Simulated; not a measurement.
Results of a calculation; reference values are marked as such.
All-electron atom: Ac in [Rn] 6d0.75 7s2 7d0.25 (fractional occupations, a model configuration). Level of theory: Dirac Kohn-Sham, PBE, spin-unpolarised, spherical densities, finite nucleus; open shells fill j = l - 1/2 first; Fermi nuclear charge, rms radius 5.6697 fm (a radial shooting solver on a logarithmic mesh with Libxc functionals).

Normalised radial functions P(r) = r R(r) (large component), r in bohr:

| r | 6d3/2 | 7d3/2 |
|---|---|---|
| 0.002062 | 0.0001 | 0.0000 |
| 0.002979 | 0.0002 | 0.0000 |
| 0.004339 | 0.0004 | 0.0000 |
| 0.006268 | 0.0009 | 0.0001 |
| 0.009057 | 0.0023 | 0.0002 |
| 0.01319 | 0.0055 | 0.0005 |
| 0.01906 | 0.0127 | 0.0011 |
| 0.02754 | 0.0275 | 0.0024 |
| 0.04011 | 0.0548 | 0.0048 |
| 0.05795 | 0.0917 | 0.0080 |
| 0.08372 | 0.1171 | 0.0102 |
| 0.1219 | 0.0824 | 0.0072 |
| 0.1762 | -0.0395 | -0.0034 |
| 0.2546 | -0.1592 | -0.0138 |
| 0.3708 | -0.0934 | -0.0081 |
| 0.5357 | 0.1489 | 0.0130 |
| 0.774 | 0.2634 | 0.0227 |
| 1.127 | 0.0215 | 0.0012 |
| 1.629 | -0.3722 | -0.0328 |
| 2.353 | -0.5871 | -0.0474 |
| 3.4 | -0.5285 | -0.0291 |
| 4.952 | -0.3216 | 0.0173 |
| 7.155 | -0.1259 | 0.0753 |
| 10.34 | -0.0283 | 0.1335 |
| 15.06 | -0.0030 | 0.2068 |
| 21.75 | -0.0001 | 0.2484 |
| 31.43 | 0.0000 | 0.1264 |
| 45.78 | 0.0000 | 0.0222 |
| 66.14 | 0.0000 | 0.0012 |

6d3/2: eigenvalue -3.441 eV, 3 radial nodes at r = 0.159, 0.433, 1.15 bohr, <r> = 3.34 bohr, 90 % of the charge inside 5.19 bohr. 7d3/2: eigenvalue -0.279 eV, 4 radial nodes at r = 0.159, 0.432, 1.14, 4.38 bohr, <r> = 21.1 bohr, 90 % of the charge inside 29.9 bohr.

Empty levels of this run are not shown, since the potential may be unsettled where no density lies.

Timing: the calculation behind this took 0.45 s of wall time on one thread (processor not recorded).
